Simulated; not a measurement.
Values are calculated unless marked as measured or tabulated.
Es97+, configuration [He] (the NIST ground configuration).

Code: a radial shooting solver on a logarithmic mesh with Libxc functionals. Model: non-relativistic Kohn-Sham, LDA (Slater exchange, Perdew-Wang correlation), spin-unpolarised, spherical densities, point nucleus; relativity is left out, which matters for an element this heavy.

Energy parts (eV):
total: -264788.80
kinetic: 264781.24
electron-nucleus: -531475.99
Hartree: 3353.43
exchange-correlation: -1447.48

Orbitals (lengths in bohr, moments of r in powers of bohr; r(90%) holds 90 % of the orbital's charge):
orbital  occ.  eigenvalue (eV)  r(90%)  <1/r>
1s          2        -130957.7  0.0270  98.64
2s          0        -32352.39  0.0932  24.48
2p          0        -32216.65  0.0819  24.43

The highest occupied level is 1s at -130958 eV. Summed over all electrons, <r^2> = 0.0006180 bohr^2, which gives a Langevin (diamagnetic) susceptibility term of -0.000489 x 10^-6 cm^3/mol. The density falls to 0.001 e/bohr^3 at r = 0.10 bohr.

Timing: the calculation behind this needed 0.02 s of wall time on one thread (processor not recorded).
